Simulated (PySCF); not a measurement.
Results of a calculation; reference values are marked as such.
# SiGeH3Cl2O2

The system: SiGeH3Cl2O2, a small molecule (built as: Si site whose three back bonds go to GeH3, Cl, Cl; end group OO); neutral, doublet. The structure, one conformer, was relaxed in the gas phase by PBE0-D3(BJ)/def2-SVP. No frequency run checks that it is a minimum.

SMILES: [O]O[Si](Cl)(Cl)[GeH3]

```xyz
9

Si    0.661   -0.741    0.283
Ge   -1.261    0.567   -0.156
Cl    0.747   -1.525    2.173
Cl    0.927   -2.238   -1.091
O     2.082    0.265    0.204
O     1.879    1.173   -0.727
H    -1.365    0.841   -1.660
H    -2.479   -0.238    0.323
H    -1.148    1.873    0.642
```
Atom numbers follow the order of the file, from 1.

EPR values by unrestricted B3LYP, IGLO-III on Cl O Si, def2-TZVP-core on Ge, pcH-1 on H (-core: s and p functions uncontracted, three tight s functions added).

**Question.** Predict g and the largest hyperfine couplings. Where does the spin sit?

**Answer.** g = 2.0023, 2.0077, 2.0408. The spin sits on O6 (72 %, bonded to 1 O), O5 (28 %, bonded to 1 O + 1 Si) by Mulliken populations.
| atom | isotope | isotropic (MHz) | dipolar, principal values (MHz) |
| --- | --- | --- | --- |
| O6 | 17O | -51.1 | -233.2, 115.2, 118.0 |
| O5 | 17O | -29.0 | -108.4, 52.2, 56.2 |
| Si1 | 29Si | 16.3 | -1.1, -0.2, 1.3 |
| H9 | 1H | 0.3 | -1.9, -1.8, 3.7 |
| Cl4 | 35Cl | 0.7 | -1.5, -1.4, 2.8 |
| H7 | 1H | 0.0 | -1.7, -1.6, 3.3 |

**Question.** How do the isotropic couplings move with BHandHLYP?

**Answer.** O6 -51.1 to -84.8 MHz, O5 -29.0 to -43.7 MHz, Si1 16.3 to 15.2 MHz, H9 0.3 to 0.2 MHz.

Hyperfine couplings lack scalar relativity, which matters from Cu on.

Time and hardware: of two timed runs behind this (inputs of 9 atoms), the shorter needed 4.4 min of wall time and the longer 4.8 min, on one thread of Arm Neoverse V2. The hosts were shared, so the times are rough.
